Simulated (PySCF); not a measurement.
## Finite-field polarisability of S⁺ (sulfur, charge +1)

[Ne] 3s2 3p3, high-spin 4S determinant. All numbers are calculated (PySCF 2.14, no relativity, point nucleus, in aug-cc-pwCVDZ (6s5p3d, 36 functions)). Frozen: [Ne]. Energy changes in a uniform field (μhartree):

```json
{"axis": "x", "F (au)": "0.0043", "HF": "-102.185", "MP2": "-98.017", "CCSD": "-97.170", "CCSD(T)": "-97.364"}
{"axis": "x", "F (au)": "0.0086", "HF": "-408.786", "MP2": "-392.124", "CCSD": "-388.734", "CCSD(T)": "-389.510"}
```

Problem. Derive α along x at CCSD(T) from the two fields.

Solution. With ΔE = −αF²/2 − γF⁴/24, α = −(16 ΔE(F) − ΔE(2F))/(6F²) = 10.53 bohr³.

Problem. And the mean polarisability at each level?

Solution. HF 11.05, MP2 10.60, CCSD 10.51, CCSD(T) 10.53 bohr³.

A double-zeta set is small for polarisabilities.
